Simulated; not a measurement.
A structure drawn as `C[O][In]([OH])[O]C(C)C`, with this starting geometry:

```xyz
19

C    -0.686   -0.678    2.689
O    -0.981   -1.395    1.593
In   -1.385   -2.306    0.262
O     1.250   -2.173    0.151
O    -0.802   -0.609   -0.699
C    -0.428    0.616   -1.295
C     0.609    0.367   -2.385
C     0.056    1.565   -0.241
H     0.440   -0.307    2.578
H    -1.298    0.232    2.759
H    -0.724   -1.262    3.618
H     1.906   -1.454    0.463
H    -1.301    1.085   -1.732
H     0.261   -0.319   -3.133
H     1.534   -0.091   -1.911
H     0.915    1.343   -2.882
H     0.354    2.553   -0.676
H    -0.690    1.723    0.545
H     0.969    1.111    0.296
```

Total charge 0; spin multiplicity 1. In: def2 effective core potential.

Does it keep its bonds when the program relaxes it at PBE-D4/def2-SVP and then PBE0-D4/def2-TZVP?

Yes, every drawn bond is still there and no new one forms.

Give the relaxed structure. (An estimate is asked.)

The program gave:
Z-matrix (Å, degrees):
```
C
O 1 1.407
H 1 1.098 2 112.7
H 1 1.097 2 112.8 3 -122.2
H 1 1.095 2 108.1 3 118.9
In 2 1.974 1 122.1 3 62.8
O 6 1.974 2 119.4 1 0.3
O 6 1.977 2 117.5 1 -179.7
C 7 1.414 6 119.9 2 179.5
H 8 0.961 6 111.8 2 -0.0
C 9 1.517 7 111.4 6 62.8
C 9 1.517 7 111.4 6 -62.8
H 9 1.099 7 105.0 6 -180.0
H 11 1.097 9 110.4 7 -66.6
H 11 1.093 9 111.4 7 174.2
H 11 1.092 9 110.4 7 53.7
H 12 1.093 9 111.4 7 -174.1
H 12 1.092 9 110.4 7 -53.7
H 12 1.097 9 110.4 7 66.7
```
No frequency check was run.

Atoms count as bonded under 1.1 times the sum of their covalent radii (H–H under 0.85 Å, pairs among N, O and F under 1.55 Å), and a drawn bond as lost past 1.3 times.

Wall-clock times of runs on this molecule (19 atoms): PBE0-D4/def2-SVP single point, 25 s; PBE0-D4/def2-TZVP relaxation, 35 s. They ran on one NVIDIA H100 GPU, with 4 threads (processor not recorded). Some GPUs were shared, so the times are rough. The program was a development build.
